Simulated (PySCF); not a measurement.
B(Cl)(NHMe)(OH) (CH₅BClNO), SMILES CNB(O)Cl. Atoms are numbered in the order given.

```xyz
10

B     -0.0416     0.2566     0.1108
Cl     1.0068    -0.0997     1.5193
N     -0.2122    -0.7554    -0.8527
C     -1.0009    -0.7053    -2.0633
H      0.2688    -1.6332    -0.6930
H     -1.8106    -1.4568    -2.0690
H     -0.3886    -0.8621    -2.9692
H     -1.4806     0.2804    -2.1710
O     -0.6053     1.4943     0.0711
H     -1.1646     1.6475    -0.6994
```

Geometry optimised at B3LYP-D3(BJ)/def2-SVP. Other conformers were not sampled.

These are HF/def2-TZVP (PySCF) values and carry that method's errors.

ESP charges are fitted to the potential on shells at 1.4 to 2.0 van der Waals radii. Atomic charges (e):

```tsv
atom	IAO	ESP fit	meta-Löwdin	Mulliken
B1	0.53	0.45	0.46	0.47
Cl2	-0.19	-0.21	-0.19	-0.24
N3	-0.52	-0.51	-0.42	-0.43
C4	-0.21	0.04	-0.14	-0.17
H5	0.28	0.29	0.24	0.24
H6	0.12	0.05	0.10	0.12
H7	0.12	0.05	0.10	0.12
H8	0.11	0.03	0.08	0.07
O9	-0.62	-0.63	-0.58	-0.52
H10	0.37	0.45	0.35	0.34
```

Computed Mayer and Wiberg (Löwdin basis) orders of the bonds:
```
bond    Mayer  Wiberg
------  -----  ------
B1–Cl2   1.14    1.98
B1–N3    1.29    1.69
N3–C4    0.89    1.32
N3–H5    0.92    0.84
C4–H6    0.99    0.93
C4–H7    0.99    0.93
C4–H8    0.99    0.91
B1–O9    1.23    1.96
O9–H10   0.87    0.94
```
